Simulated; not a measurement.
Values are calculated unless marked as measured or tabulated.
Task: The mean radii <r> (bohr) of the occupied orbitals of an atom or ion are listed with their occupations. Code: a radial shooting solver on a logarithmic mesh with Libxc functionals. Model: scalar-relativistic Kohn-Sham, LDA (Slater exchange, Perdew-Wang correlation), spin-polarised, spherical densities, finite nucleus; Fermi nuclear charge, rms radius of each element as measured or else 0.836 A^(1/3) + 0.57 fm.

orbital  occ.      <r>
1s up       1  0.01411
1s down     1  0.01411
2s up       1  0.05927
2s down     1  0.05927
2p up       3  0.05488
2p down     3  0.05488
3s up       1   0.1529
3s down     1   0.1529
3p up       3   0.1566
3p down     3   0.1566
3d up       5   0.1422
3d down     5   0.1422
4s up       1   0.3320
4s down     1   0.3320
4p up       3   0.3567
4p down     3   0.3567
4d up       5   0.3708
4d down     5   0.3707
4f up       7   0.3700
4f down     7   0.3700
5s up       1   0.6962
5s down     1   0.6960
5p up       3   0.7827
5p down     3   0.7818
5d up       5   0.9214
5d down     5   0.9172
6s up       1    1.462
6s down     1    1.454
6p up       3    1.689

Name the element and its charge. Open shells, if any, are filled with parallel spins first.

Result: Z = 90, thorium, charge +7: Th7+ in [Hg] 6p3. The 1s radius gives Z: for a bare nucleus <r> = (2 gamma + 1)/(2Z) with gamma = sqrt(1 - (Z/c)^2), 0.01393 bohr for Z = 90, and screening makes it slightly larger (0.01411 here). The occupations add up to 83, and the charge is Z minus that.

Time and hardware: the calculation behind this took 0.29 s (wall time) on one thread (processor not recorded).
